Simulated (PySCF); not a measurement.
These compounds are isomers of formula C8H10F2.

A. `CC#C[C@@H](F)/C=C/[C@@H](C)F`
B. `F[C@@H]1CC=C1[C@H](F)C1CC1`
C. SMILES C=C[C@@H]1[C@@]2(F)CC[C@]1(F)C2

Spectrum 1. ¹H NMR (500 MHz, computed): δ 6.48 (m, 1H), 5.70 (m, 1H), 5.68 (m, 1H), 2.71 (m, 1H), 2.69 (m, 1H), 1.99 (m, 2H), 1.96 (m, 2H), 1.96 (m, 1H). ¹³C{¹H} NMR (computed): δ 140.0 (CH), 127.5 (CH2), 92.9 (C), 68.6 (CH), 46.2 (CH2), 36.1 (CH2).

Spectrum 2. ¹H NMR (500 MHz, computed): δ 6.60 (m, 1H), 5.43 (m, 1H), 4.10 (m, 1H), 2.84 (m, 1H), 2.75 (m, 1H), 1.09 (m, 1H), 0.73 (m, 1H), 0.47 (m, 1H), 0.40 (m, 1H), 0.39 (m, 1H). ¹³C{¹H} NMR (computed): δ 160.7 (C), 140.3 (CH), 98.4 (CH), 90.1 (CH), 39.6 (CH2), 21.2 (CH), 8.7 (CH2), 1.9 (CH2).

Spectrum 3. ¹H NMR (500 MHz, computed): δ 6.02 (m, 1H), 5.96 (m, 1H), 5.94 (m, 1H), 5.49 (m, 1H), 2.08 (s, 3H), 1.44 (m, 3H). ¹³C{¹H} NMR (computed): δ 136.6 (CH), 132.7 (CH), 94.1 (C), 92.9 (CH), 85.0 (CH), 81.1 (C), 24.3 (CH3), 4.8 (CH3).

How the numbers were obtained: GFN2-xTB geometry, NMR shieldings at PBE0/pcSseg-1/GIAO, in PySCF 2.14.0 with density-fitted response routines (rapidly exchanging positions averaged, gas phase, relativity neglected, one computed conformer).

Chemical shifts δ = σref − σ; ¹H (σref 31.72), ¹³C (σref 186.93) vs TMS, all at this level. Splittings of carbon signals by F and P are missing where no couplings were computed. Where no couplings were computed, multiplicities follow the n + 1 count of equivalent neighbours, and m marks all less simple cases (inequivalent or close neighbours, rings, F or P nearby). Shifts are as computed. Against solution values, carbons near 30 ppm lie about +3 ppm off and those near 130 ppm about +5 ppm. Of 1309 compounds with measured shifts, 239 miss one by over three times the rms of a fit or turn the order of signals round; such compounds aren't used in these exercises.

Q: Match each spectrum to its structure.

A: 1–C, 2–B, 3–A.

- Spectrum 1 (C): 6 ¹³C signals; δC 140.0 is an alkene CH; δC 127.5 is a terminal =CH2 carbon.
- Spectrum 2 (B): 8 ¹³C signals; δC 160.7 is a fully substituted alkene carbon; δC 140.3 is an alkene CH.
- Spectrum 3 (A): 8 ¹³C signals; δC 136.6 is an alkene CH; δC 132.7 is an alkene CH.

Cost: 3 timed runs behind this (PBE0/pcSseg-1 NMR shielding; inputs of 20 atoms) took 38 to 83 s of wall time each, on one thread of Arm Neoverse N1 or Arm Neoverse V2. The hosts were shared, so the times are rough.
